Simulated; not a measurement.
Species: Md III. Configuration: [Rn] 5f12 6f1 (not the ground configuration).

Calculated with a radial shooting solver on a logarithmic mesh with Libxc functionals: scalar-relativistic Kohn-Sham, PBE, spin-polarised, spherical densities, finite nucleus; open shells are filled with parallel spins first (spin-orbit coupling, left out, can overturn this in heavy ions); Fermi nuclear charge, rms radius 5.89 fm (estimated from 0.836 A^(1/3) + 0.57 fm).

Energy parts (eV):
| part | energy |
|---|---|
| total | -968915.34 |
| kinetic | 1190461.14 |
| electron-nucleus | -2497606.42 |
| Hartree | 353468.99 |
| exchange-correlation | -15239.05 |

Orbitals (lengths in bohr, moments of r in powers of bohr; r(90%) holds 90 % of the orbital's charge):
| orbital | occ. | eigenvalue (eV) | r(90%) | <r> | <1/r> |
|---|---|---|---|---|---|
| 1s up | 1 | -146235.7 | 0.0221 | 0.01181 | 146.7 |
| 1s down | 1 | -146235.7 | 0.0221 | 0.01181 | 146.7 |
| 2s up | 1 | -28395.65 | 0.0777 | 0.04950 | 34.66 |
| 2s down | 1 | -28395.64 | 0.0777 | 0.04950 | 34.66 |
| 2p up | 3 | -22723.22 | 0.0779 | 0.04751 | 27.27 |
| 2p down | 3 | -22723.21 | 0.0779 | 0.04751 | 27.27 |
| 3s up | 1 | -7394.631 | 0.189 | 0.1281 | 12.64 |
| 3s down | 1 | -7394.322 | 0.189 | 0.1281 | 12.64 |
| 3p up | 3 | -5852.644 | 0.202 | 0.1346 | 10.60 |
| 3p down | 3 | -5852.313 | 0.202 | 0.1346 | 10.60 |
| 3d up | 5 | -4702.715 | 0.190 | 0.1231 | 9.712 |
| 3d down | 5 | -4702.452 | 0.190 | 0.1231 | 9.713 |
| 4s up | 1 | -1999.398 | 0.393 | 0.2748 | 5.542 |
| 4s down | 1 | -1999.204 | 0.393 | 0.2748 | 5.542 |
| 4p up | 3 | -1497.664 | 0.433 | 0.3003 | 4.740 |
| 4p down | 3 | -1497.505 | 0.433 | 0.3003 | 4.740 |
| 4d up | 5 | -1059.440 | 0.457 | 0.3102 | 4.273 |
| 4d down | 5 | -1059.260 | 0.457 | 0.3102 | 4.273 |
| 4f up | 7 | -619.1791 | 0.459 | 0.2995 | 3.933 |
| 4f down | 7 | -618.8871 | 0.459 | 0.2995 | 3.933 |
| 5s up | 1 | -480.3810 | 0.783 | 0.5561 | 2.571 |
| 5s down | 1 | -479.4820 | 0.782 | 0.5558 | 2.573 |
| 5p up | 3 | -319.0587 | 0.897 | 0.6319 | 2.177 |
| 5p down | 3 | -317.9221 | 0.896 | 0.6314 | 2.179 |
| 5d up | 5 | -168.2618 | 1.06 | 0.7281 | 1.831 |
| 5d down | 5 | -166.9700 | 1.06 | 0.7278 | 1.833 |
| 5f up | 7 | -31.1146 | 1.63 | 1.030 | 1.287 |
| 5f down | 5 | -29.8853 | 1.65 | 1.036 | 1.282 |
| 6s up | 1 | -86.8676 | 1.72 | 1.214 | 1.096 |
| 6s down | 1 | -85.8024 | 1.73 | 1.217 | 1.092 |
| 6p up | 3 | -48.9707 | 2.20 | 1.525 | 0.8469 |
| 6p down | 3 | -48.2144 | 2.21 | 1.531 | 0.8424 |
| 6d up | 0 | -18.7159 | 3.52 | 2.336 | 0.5404 |
| 6d down | 0 | -18.2896 | 3.51 | 2.338 | 0.5378 |
| 6f up | 1 | -6.4501 | 8.27 | 5.750 | 0.2029 |
| 7s up | 0 | -20.2131 | 4.29 | 2.986 | 0.4230 |
| 7s down | 0 | -19.8378 | 4.21 | 2.960 | 0.4253 |

The highest occupied level is 6f up at -6.450 eV. The configuration is held as typed, so some empty levels lie below it. The spin density at the nucleus is -8.36 e/bohr^3 (1s 0.03, 2s -1.72, 3s -12.25, 4s 11.50, 5s -37.47, 6s 31.55).

The calculation behind this took 0.5 s (wall time) on one thread (processor not recorded).
